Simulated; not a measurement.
Mean bond length (Å) of eight halogen compounds: PBE-D3(BJ) beside PBE0-D3(BJ), computed with an electronic-structure code for isolated molecules in the bases named; differences from unrounded values. The eight are the first of their class met in an unordered collection, after screening for sound electronic states; none was chosen by its value. Each level has its own optimised geometry.

```
molecule                                                                                   basis  PBE0-D3(BJ)
--------------------------------------------------------------------------------------  --------  -----------
(Z)-1-chloropent-1-ene (C₅H₉Cl), SMILES CCC/C=C\Cl                                      def2-SVP        1.251
2-fluorocyclopenta-1,3-diene (C5H5F), SMILES FC1=CCC=C1                                 def2-SVP        1.268
C5H5Cl, SMILES CC#C/C=C\Cl                                                              def2-SVP        1.263
C₄H₇Cl, SMILES C=CCCCl                                                                  def2-SVP        1.257
C₅H₇F, SMILES C1[C@@H](CCC=1)F                                                          def2-SVP        1.268
C3H3ClF2, SMILES F[C@@H]1C[C@@]1(F)Cl                                                   def2-SVP        1.356
trans-(1R,2R)-1-chloro-2-ethynylcyclopropane (C₅H₅Cl), SMILES [C@@H]1(C#C)[C@@H](C1)Cl  def2-SVP        1.305
C5H5Cl, SMILES ClC1=CCC=C1                                                              def2-SVP        1.305
```

Task: Estimate the PBE-D3(BJ) values and say how PBE-D3(BJ) differs from PBE0-D3(BJ) over the set. (Estimate from the structure and the level; the computed values follow.)

Result: 
| molecule | PBE-D3(BJ) | difference |
|---|---|---|
| (Z)-1-chloropent-1-ene (C₅H₉Cl), SMILES CCC/C=C\Cl | 1.260 | 0.009 |
| 2-fluorocyclopenta-1,3-diene (C5H5F), SMILES FC1=CCC=C1 | 1.278 | 0.009 |
| C5H5Cl, SMILES CC#C/C=C\Cl | 1.272 | 0.009 |
| C₄H₇Cl, SMILES C=CCCCl | 1.266 | 0.009 |
| C₅H₇F, SMILES C1[C@@H](CCC=1)F | 1.278 | 0.010 |
| C3H3ClF2, SMILES F[C@@H]1C[C@@]1(F)Cl | 1.369 | 0.013 |
| trans-(1R,2R)-1-chloro-2-ethynylcyclopropane (C₅H₅Cl), SMILES [C@@H]1(C#C)[C@@H](C1)Cl | 1.315 | 0.010 |
| C5H5Cl, SMILES ClC1=CCC=C1 | 1.314 | 0.009 |
PBE-D3(BJ) lies below PBE0-D3(BJ) in 0 and above it in 8 of the eight; the mean signed difference is 0.010 and the largest 0.013 Å.
